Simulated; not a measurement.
Species: HF$_{3}$Si, SMILES `[SiH](F)(F)F` with one electron removed (charge 1, multiplicity 2), formula HF$_{3}$Si.

Question: How many basis functions does frozen-core CCSD(T)/def2-TZVPP // PBE-D3(BJ)/def2-TZVP use, how many core orbitals are frozen, and how many electrons are correlated?

Answer: 149 basis functions and 8 frozen orbitals, which leaves 25 correlated electrons. Core time is of the order of minutes.
